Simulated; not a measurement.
The gradient vanishes at this geometry of GeI2.

```xyz
3

Ge     0.0000     0.0000     0.0000
I      0.0000     0.0000     2.7081
I      0.0000     0.0000    -2.7081
```
Charge 0, spin multiplicity 1.

Problem. A frequency calculation with PBE/def2-TZVP with def2 ECPs, restricted follows. What does it show?

Solution. Saddle of order 2, 101i, 101i cm⁻¹. Vibrational wavenumbers (cm⁻¹): 101i, 101i, 128, 200. The lowest imaginary mode moves mainly Ge1. Stepping along it and relaxing lowers the energy by 27.3 kcal/mol: the bonds are kept, in a shape that is bent, 103° (that point against this one: Ge–I 2.58 against 2.71 Å; sorted bond angles differing by up to 77°), and the point group is then C2v (minimum).
